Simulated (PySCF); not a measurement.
Input for PySCF:
```python
from pyscf import gto, scf, dft

mol = gto.M(
    atom='''
C     1.528719   -0.011713    0.030741
C     0.334396   -0.002562    0.006724
C    -1.122443    0.008600   -0.022571
H    -1.471804   -0.697223   -0.774249
H    -1.503391   -0.279102    0.955880
H    -1.468840    1.010375   -0.270995
''',
    basis='6-31g',
    charge=0,
    spin=1,
    verbose=4,
)

mf = dft.UKS(mol)
mf.xc = 'blyp'
mf.kernel()
mf.analyze()
```

### Question
Predict the total energy from PySCF with BLYP/6-31G.

### Answer
-115.8520 Eh

### Question
Give the number of basis functions at the level BLYP/6-31G.

### Answer
33

These values belong to the state on which the SCF converged, which isn't shown to be the lowest.
